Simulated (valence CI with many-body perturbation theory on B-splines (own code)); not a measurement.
The numbers below are computed, except where a source is named.
## Energy levels of Ds XXXIX

Level of theory: relativistic CI+MBPT: four valence electrons over a frozen Dirac-Fock core [Xe] 4f14, radial functions for each j: 7 s, 7 p, 8 d, 6 f, 4 g, 1 h, with the one-electron correlation potential Σ1, the two-electron term Σ2, the three-electron term Σ3, Breit, model QED; selected CI, second order for the rest, scaled by the run's own slope (own B-spline code, finite nucleus).

The last digits are not significant, and no measured levels were compared; by estimate large intervals hold to a few tenths of a per cent, small ones and those within an open d or f shell to about a per cent. Only levels of the ground parity were solved; by the run's estimate the other parity begins above the list, which can be wrong where configurations are misplaced.

Levels 1 to 31 of 31, with energies above the lowest level, (5d3/2^4) J=0. "Leading %" is the weight of the configuration and term that name the level; weights of strongly mixed levels are sums over their largest components and can fall short, so below about 35 % the name and the second component can differ from the true leading terms, or belong to a minority configuration. In the jj column 3d3/2^4 stands for four electrons in 3d with j = 3/2.

```tsv
No.	Configuration	Term	J	E (eV)	Leading %	Second component	g	Leading jj
1	5d4	3P	0	0.00	61	23 % 5d4 5D		5d3/2^4 (99 %)
2	5d4	5D	1	32.77	54	46 % 5d4 3P	1.497	5d3/2^3 5d5/2 (99 %)
3	5d4	3F	4	36.91	27	26 % 5d4 1G	1.057	5d3/2^3 5d5/2 (99 %)
4	5d4	5D	2	37.77	25	20 % 5d4 1D	1.180	5d3/2^3 5d5/2 (98 %)
5	5d4	3F	3	38.70	31	20 % 5d4 3G	1.099	5d3/2^3 5d5/2 (98 %)
6	5d4	5D	2	68.25	60	14 % 5d4 3P	1.340	5d3/2^2 5d5/2^2 (98 %)
7	5d4	5D	0	68.41	68	24 % 5d4 1S		5d3/2^2 5d5/2^2 (99 %)
8	5d4	3H	4	69.63	40	32 % 5d4 5D	1.139	5d3/2^2 5d5/2^2 (99 %)
9	5d4	5D	3	69.95	48	27 % 5d4 3G	1.198	5d3/2^2 5d5/2^2 (98 %)
10	5d4	3H	5	71.43	66	34 % 5d4 3G	1.087	5d3/2^2 5d5/2^2 (100 %)
11	5d4	1I	6	72.67	56	44 % 5d4 3H	1.069	5d3/2^2 5d5/2^2 (100 %)
12	5d4	3D	1	72.75	46	38 % 5d4 3P	1.038	5d3/2^2 5d5/2^2 (99 %)
13	5d4	3F	3	73.62	45	23 % 5d4 3G	1.049	5d3/2^2 5d5/2^2 (99 %)
14	5d4	3G	4	74.22	51	41 % 5d4 1G	1.036	5d3/2^2 5d5/2^2 (99 %)
15	5d4	3F	2	74.51	34	29 % 5d4 3P	1.070	5d3/2^2 5d5/2^2 (99 %)
16	5d4	3F	2	78.40	54	28 % 5d4 3P	0.966	5d3/2^2 5d5/2^2 (99 %)
17	5d4	3F	4	79.89	64	31 % 5d4 1G	1.175	5d3/2^2 5d5/2^2 (99 %)
18	5d4	1D	2	83.85	51	23 % 5d4 3P	1.086	5d3/2^2 5d5/2^2 (98 %)
19	5d4	1S	0	89.15	56	43 % 5d4 3P		5d3/2^2 5d5/2^2 (96 %)
20	5d4	5D	4	105.29	43	23 % 5d4 3H	1.185	5d3/2 5d5/2^3 (99 %)
21	5d4	3F	3	105.51	39	36 % 5d4 5D	1.235	5d3/2 5d5/2^3 (99 %)
22	5d4	3D	1	107.05	43	30 % 5d4 3P	1.063	5d3/2 5d5/2^3 (99 %)
23	5d4	3G	5	107.89	66	34 % 5d4 3H	1.139	5d3/2 5d5/2^3 (100 %)
24	5d4	3H	6	108.27	56	44 % 5d4 1I	1.090	5d3/2 5d5/2^3 (100 %)
25	5d4	3F	2	110.06	45	36 % 5d4 3P	1.057	5d3/2 5d5/2^3 (98 %)
26	5d4	3D	3	110.76	36	28 % 5d4 1F	1.088	5d3/2 5d5/2^3 (99 %)
27	5d4	1S	0	112.84	66	29 % 5d4 3P		5d3/2 5d5/2^3 (95 %)
28	5d4	3P	1	114.93	86	11 % 5d4 3D	1.388	5d3/2 5d5/2^3 (99 %)
29	5d4	3F	3	115.19	62	34 % 5d4 1F	1.060	5d3/2 5d5/2^3 (100 %)
30	5d4	1G	4	115.53	61	25 % 5d4 3F	1.055	5d3/2 5d5/2^3 (99 %)
31	5d4	1D	2	116.29	52	27 % 5d4 3P	1.122	5d3/2 5d5/2^3 (97 %)
```

The ionisation energy to 5d3 2D_3/2 of the next ion comes out as 1371.3 eV (NIST: 1369 ± 4 eV (theoretical)). All 31 levels together are meant to be complete up to 120.94 eV.

Run time: the run behind this took 63 s (wall time) on one thread of Arm Neoverse V2. The host was shared with other jobs, which can slow a run.
